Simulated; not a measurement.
The nobelium ion No1.5+, configuration [Rn] 5f14 7s(up 0.5, down 0) (fractional occupations, a model configuration). All-electron calculation, scalar-relativistic Kohn-Sham, PBE, spin-polarised, spherical densities, point nucleus. Program: a radial shooting solver on a logarithmic mesh with Libxc functionals.

Normalised radial functions P(r) = r R(r), r in bohr:

```
   r/bohr * 6s up, o 5f up (the largest magnitude, 1.1, reaches the edge; | marks zero, & curves that meet)
 0.001743                             o  *
 0.002045                             o  *
   0.0024                             o  *
 0.002817                             o   *
 0.003279                             o   *
 0.003848                             o   *
 0.004516                             o   *
 0.005299                             o   *
 0.006169                             o  *
 0.007239                             o  *
 0.008496                             o *
  0.00997                             o*
   0.0117                             &
  0.01362                            *o
  0.01598                           * o
  0.01876                          *  o
  0.02201                         *   o
  0.02562                        *    o
  0.03007                       *     o
  0.03529                        *    o
  0.04141                         *   |o
   0.0486                           * |o
  0.05657                             |*o
  0.06639                             |  o*
  0.07791                             |   o  *
  0.09143                             |     o *
   0.1064                             |      *o
   0.1249                             |  *      o
   0.1466                           * |           o
    0.172                      *      |            o
   0.2019                   *         |             o
    0.235                    *        |            o
   0.2758                         *   |        o
   0.3236                             |   &
   0.3798                          o  |           *
   0.4421                   o         |              *
   0.5188            o                |           *
   0.6088      o                      |  *
   0.7145   o                *        |
   0.8384   o     *                   |
   0.9761   * o                       |
    1.145  *     o                    |
    1.344     *      o                |
    1.577           *    o            |
    1.836                 * o         |
    2.155                      &      |
    2.529                        o *  |
    2.968                          o *|
    3.483                           o *
    4.054                            o*
    4.758                            o*
    5.583                             &
    6.552                             &
    7.628                             &
    8.951                             &
     10.5                             &
```

6s up: eigenvalue -75.052 eV, 5 radial nodes at r = 0.0125, 0.0531, 0.137, 0.300, 0.636 bohr, <r> = 1.20 bohr, 90 % of the charge inside 1.72 bohr. 5f up: eigenvalue -16.756 eV, 1 radial node at r = 0.356 bohr, <r> = 1.05 bohr, 90 % of the charge inside 1.70 bohr.

Cost: the run behind this took 0.44 s on one thread (processor not recorded).
